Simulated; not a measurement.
Coulomb parameter of the 5f shell of the fermium ion Fm3+ in the model configuration [Rn] 5f9.5 6d1.5, as a second difference U = [E(n + 0.25) + E(n - 0.25) - 2 E(n)] / (0.25)^2 with all orbitals relaxed. "Bare": the charge of the atom changes with n. "Screened": the 6d shell takes up the change at fixed total charge, which measures U(5f,5f) + U(6d,6d) - 2 U(5f,6d). All-electron calculation, Dirac Kohn-Sham, PBE, spin-unpolarised, spherical densities, point nucleus; open shells are shared between the two j in proportion to 2j + 1. Program: a radial shooting solver on a logarithmic mesh with Libxc functionals. Estimate both.

Answer. U(bare) = 16.298 eV, U(screened by 6d) = 3.349 eV.

Timing: 5 timed runs behind this took 0.31 s of wall time each, on one thread (processor not recorded).
